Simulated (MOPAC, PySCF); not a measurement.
B4O6, neutral singlet in the gas phase. The multiplicity was assumed; other spin states weren't computed.

Cartesian coordinates (Å):
```xyz
10

B      0.7338     0.7298     0.7250
B      0.7253    -0.7315    -0.7318
B     -0.7321     0.7293    -0.7272
B     -0.7270    -0.7276     0.7341
O      1.6859    -0.0020    -0.0079
O      0.0020     1.6859    -0.0026
O      0.0079     0.0026     1.6859
O     -1.6859     0.0020     0.0079
O     -0.0020    -1.6860     0.0026
O     -0.0079    -0.0026    -1.6859
```
Charge 0, multiplicity 1.

All levels are single points at this geometry (B3LYP-D3(BJ)/def2-SVP); Pople sets use spherical d functions. Orbital energies aren't observables, and empty levels follow the basis.

PM6 in MOPAC gives gap (eV) = 9.20.

Problem. Estimate the gap (eV) from each of these levels: PBE-D3(BJ)/def2-SVP in PySCF; ωB97X-D3(BJ)/def2-SVP in PySCF; B3LYP/3-21G in PySCF; B3LYP/6-31G* in PySCF; BP86/6-31G* in PySCF; M06-2X/6-31G* in PySCF; PBE/6-31G* in PySCF; SVWN5/6-31G* in PySCF; HF/3-21G in PySCF; HF/STO-3G in PySCF; AM1 in MOPAC; PM3 in MOPAC.

Solution. 
| level | gap (eV) |
|---|---|
| PBE-D3(BJ)/def2-SVP in PySCF | 2.74 |
| ωB97X-D3(BJ)/def2-SVP in PySCF | 10.36 |
| B3LYP/3-21G in PySCF | 4.94 |
| B3LYP/6-31G* in PySCF | 4.81 |
| BP86/6-31G* in PySCF | 2.62 |
| M06-2X/6-31G* in PySCF | 8.03 |
| PBE/6-31G* in PySCF | 2.57 |
| SVWN5/6-31G* in PySCF | 2.54 |
| HF/3-21G in PySCF | 13.98 |
| HF/STO-3G in PySCF | 12.89 |
| AM1 in MOPAC | 9.48 |
| PM3 in MOPAC | 8.85 |
